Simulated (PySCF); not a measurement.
**Nuclear quadrupole coupling in `C#Cc1cc(CCC)nn1C`**

C9H12N2.
Structure used (GFN2-xTB), in Å, numbered top down from 1:
```
atom  x, y, z in Å
C1    -3.7572    2.0743   -0.4803
C2    -2.7405    1.5210   -0.1584
C3    -1.5594    0.8675    0.2199
C4    -0.2638    1.3390    0.3661
C5     0.4812    0.2224    0.7739
C6     1.9410    0.1559    1.0649
C7     2.7802    0.1736   -0.2188
C8     2.5709   -1.0885   -1.0446
N9    -0.3011   -0.8447    0.8661
N10   -1.5237   -0.4538    0.5327
C11   -2.6248   -1.3699    0.5338
H12   -4.6368    2.5709   -0.7613
H13    0.0803    2.3402    0.2058
H14    2.1425   -0.7623    1.6186
H15    2.2176    1.0102    1.6880
H16    3.8352    0.2643    0.0498
H17    2.5104    1.0497   -0.8131
H18    3.1393   -1.0404   -1.9707
H19    2.8929   -1.9636   -0.4852
H20    1.5184   -1.2114   -1.2881
H21   -3.0791   -1.4249   -0.4580
H22   -3.3873   -1.0546    1.2497
H23   -2.2409   -2.3479    0.8161
```

Field gradients from the PBE0/pcSseg-1 density (PySCF, non-relativistic), principal values in atomic units, ordered |Vxx| ≤ |Vyy| ≤ |Vzz|:

```
atom     Vxx     Vyy      Vzz
  N9  0.1978  0.8118  -1.0096
 N10  0.2508  0.4833  -0.7341
```

Problem. Find the asymmetry η = (Vxx − Vyy)/Vzz and the couplings χ = eQV/h (234.96 MHz × Q in barn × V in au), with Q(14N) = 0.02044 b.

Solution. 
```
atom             environment  nucleus     η  χzz (MHz)  χxx (MHz)  χyy (MHz)
  N9  pyridine-type nitrogen      14N  0.61     -4.849      0.950      3.899
 N10   pyrrole-type nitrogen      14N  0.32     -3.526      1.205      2.321
```

The tensor is traceless: Vxx + Vyy + Vzz = 0.

Problem. What is Vzz at N10 in SI units (1 au = 9.71736 × 10²¹ V/m²)?

Solution. -0.7341 au = -7.134 × 10²¹ V/m².

Were the hydrogens deuterons (Q(2H) = 0.00286 b), χzz would run from 200 kHz (H22 and H21) to 267 kHz (H12).

Geometry: GFN2-xTB, one conformer, isolated molecule. GFN2-xTB bond lengths can be off by several hundredths of an ångström, more for odd bonds, and the gradients follow them. With a basis this small, the couplings can be 20 % off.

The run behind these numbers computed NMR shieldings as well. The run took 54 s wall on one thread of an Arm Neoverse V2, no GPU, shared host.
